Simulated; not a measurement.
Reactions of `[F][Ga-]1([Cl])[O]C=CC=[O+]1`.

Isolated molecules relaxed with PBE0-D4/def2-TZVP; ΔE leaves out vibrations. CCSD(T)/CBS is the MP2 limit (def2-TZVPP, def2-QZVPP) plus CCSD(T) − MP2 in def2-TZVPP, frozen cores. This one scheme is used for every species. Double bonds are as drawn, so ΔE can hold a change between cis and trans. DFT in def2-TZVPP. For Br, Ga outer-core shells are correlated without core-valence functions, which leaves a few kJ/mol of doubt a bond. Scalar relativity is left out up to krypton. Each species was taken in one conformer, which may not be the lowest.

```tsv
reaction	B97M-V (kcal/mol)	r2SCAN-D4 (kcal/mol)	CCSD(T)/CBS(def2) (kcal/mol)
`[F][Ga-]1([Cl])[O]C=CC=[O+]1` + HCl → `[F][Ga]([Cl])[Cl]` + `O=C/C=C\O`	14.1	13.9	15.2
`[F][Ga-]1([Cl])[O]C=CC=[O+]1` + HBr → `[F][Ga]([Cl])[Br]` + `O=C/C=C\O`	12.1	11.2	12.0
`[F][Ga-]1([Cl])[O]C=CC=[O+]1` + `OB(S)Cl` → `[F][Ga]([SH])[Cl]` + `O[B-]1(Cl)OC=CC=[O+]1`	4.3	4.6	4.6
`[F][Ga-]1([Cl])[O]C=CC=[O+]1` + `C[Si](C)(C)C` → `C[Si](C)(C)[CH2][Ga]([F])[Cl]` + `O=C/C=C\O`	35.6	34.1	32.8
```

Largest T1 diagnostic: 0.018, for `O=C/C=C\O`.

Wall-clock times of runs on species here: PBE0-D4/def2-TZVP vibrational analysis (9 runs), 1.5 s to 4.3 min each. They ran on 2 to 8 threads of AMD EPYC 7B13 or AMD EPYC 7R13 (where recorded), plus one NVIDIA H100 GPU for one of the runs. Some shared hosts and GPUs; development build.
